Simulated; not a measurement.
Coulomb parameter of the 6d shell of neutral meitnerium in the model configuration [Rn] 5f14 6d8 7s1, as a second difference U = [E(n + 0.5) + E(n - 0.5) - 2 E(n)] / (0.5)^2 with all orbitals relaxed. "Bare": the charge of the atom changes with n. "Screened": the 7s shell takes up the change at fixed total charge, which measures U(6d,6d) + U(7s,7s) - 2 U(6d,7s). Method: Dirac Kohn-Sham, BLYP, spin-unpolarised, spherical densities, finite nucleus; open shells are shared between the two j in proportion to 2j + 1; Fermi nuclear charge, rms radius 6.02 fm (estimated from 0.836 A^(1/3) + 0.57 fm); computed with a radial shooting solver on a logarithmic mesh with Libxc functionals.

case,configuration,E - E(n) (eV)
start,[Rn] 5f14 6d8 7s1,0.000
bare +0.5,[Rn] 5f14 6d8.5 7s1,-1.568
bare -0.5,[Rn] 5f14 6d7.5 7s1,3.591
screened +0.5,[Rn] 5f14 6d8.5 7s0.5,1.299
screened -0.5,[Rn] 5f14 6d7.5 7s1.5,-1.213

U(bare) = 8.089 eV, U(screened by 7s) = 0.342 eV. The step up makes a negative ion, whose loosely bound charge lowers the bare value.

Cost: 5 timed runs behind this took 0.32 to 0.59 s of wall time each (median 0.32 s), on one thread (processor not recorded).
